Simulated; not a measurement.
Species: rhodium atom, Rh, charge 0, multiplicity 4.

Parts of the frozen-core correlation energy in def2-SVP (unnamed code hartree). Frozen orbitals: 4; correlated occupied orbitals by spin: 6 and 3; virtual: 21 and 24.

```
term                            value
-------------------------  ----------
reference (HF)             -109.71692
MP2 opposite-spin            -0.08536
MP2 same-spin                -0.05894
CCSD correlation             -0.14836
(T)                          -0.00383
CCSDT minus CCSD(T)                 …
CCSDT(Q) minus CCSD(T)              …
T1 diagnostic                   0.012
largest doubles amplitude           …
<S^2> of the reference          3.752
```

Problem. Some entries are withheld; supply them.

Solution. 
- CCSDT minus CCSD(T), value: -0.00013
- CCSDT(Q) minus CCSD(T), value: -0.00016
- largest doubles amplitude, value: 0.028
